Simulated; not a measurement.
`BN[SiH2]C` + `BNCC=C` → `BN[SiH2]C=C` + `BNCC`  (redistribution)

Computed with an electronic-structure code on PBE0-D4/def2-TZVP structures; ΔE is electronic, products minus reactants. CBS: MP2 limit from def2 TZ/QZ plus the TZ coupled-cluster correction, frozen cores. This one scheme is used for every species. DFT in def2-TZVPP. One conformer a species, not always the lowest.

`BN[SiH2]C`:

Z-matrix (Å, degrees):
```
Si
N 1 1.750
C 1 1.864 2 111.8
H 1 1.489 2 108.3 3 -120.2
H 1 1.483 2 106.7 3 121.6
B 2 1.397 1 126.8 3 -107.1
H 2 1.011 1 116.6 3 72.0
H 3 1.093 1 110.5 2 -178.9
H 3 1.092 1 110.8 2 61.1
H 3 1.093 1 111.1 2 -59.1
H 6 1.199 2 119.8 1 179.0
H 6 1.198 2 119.0 1 -0.9
```

`BNCC=C`:

Z-matrix (Å, degrees):
```
C
N 1 1.450
C 1 1.495 2 112.1
H 1 1.096 2 110.6 3 122.4
H 1 1.094 2 107.0 3 -120.9
B 2 1.384 1 127.0 3 118.4
H 2 1.009 1 113.2 3 -59.7
C 3 1.325 1 124.2 2 121.5
H 3 1.088 1 115.7 2 -57.7
H 6 1.197 2 118.8 1 -179.1
H 6 1.198 2 118.8 1 0.9
H 8 1.084 3 121.8 1 179.8
H 8 1.086 3 121.3 1 0.3
```

`BN[SiH2]C=C`:

```xyz
13

B    -2.144   -0.290    1.540
N    -1.123    0.387    0.866
Si   -0.368   -0.073   -0.642
C     1.453   -0.358   -0.423
C     2.369    0.351   -1.080
H    -2.585   -1.297    1.066
H    -2.558    0.144    2.577
H    -0.772    1.229    1.302
H    -0.515    1.017   -1.645
H    -1.072   -1.297   -1.092
H     1.793   -1.131    0.264
H     2.087    1.136   -1.777
H     3.435    0.182   -0.957
```

`BNCC`:

Z-matrix (Å, degrees):
```
C
N 1 1.448
C 1 1.517 2 112.7
H 1 1.092 2 107.3 3 -121.6
H 1 1.097 2 109.8 3 122.5
B 2 1.383 1 127.1 3 117.0
H 2 1.009 1 113.6 3 -61.7
H 3 1.094 1 111.1 2 59.7
H 3 1.092 1 110.7 2 -60.3
H 3 1.093 1 110.7 2 179.3
H 6 1.197 2 118.9 1 -179.2
H 6 1.199 2 118.9 1 0.9
```

```csv
species,BHLYP energy (Eh)
`BN[SiH2]C`,-412.06526
`BNCC=C`,-198.69269
`BN[SiH2]C=C`,-450.13158
`BNCC`,-160.62312
```

(1) Work out ΔE.

Largest T1 diagnostic among the species: 0.012.

Results:

(1) ΔE = (-450.13158) + (-160.62312) − (-412.06526) − (-198.69269) = 0.00325 Eh = +0.09 eV. CCSD(T)/CBS gives +0.08 eV.

Leaving LDA and LC-ωPBE aside and taking each functional with its dispersion term where it has one, the values, not all of them listed here, spread over 0.03 eV, from BHLYP-D4 to r2SCAN-D4. LDA lies +0.03 eV from PBE without D4.

Wall-clock times of runs on species here (12 to 13 atoms): BHLYP-D4/def2-TZVPP single point (4 runs), 2.9 to 5.5 s each on 2 to 4 threads; PBE0-D4/def2-TZVPP single point (4 runs), 2.7 to 5.5 s each on 2 to 4 threads; LC-wPBE/def2-TZVPP single point (3 runs), 2.5 to 4.6 s each on 2 to 4 threads; PBE0-D4/def2-TZVP relaxation (4 runs), 20 to 43 s each on 2 to 4 threads; CCSD(T)/def2-TZVPP single point (4 runs), 3.9 s to 4.9 min each on 2 to 4 threads, plus one NVIDIA H100 GPU for one of the runs; PBE0-D4/def2-TZVP vibrational analysis (4 runs), 2.8 to 5 min each on 2 to 4 threads. The processor was Arm Neoverse V1 (where recorded). Some hosts and some GPUs were shared, and the program was a development build.
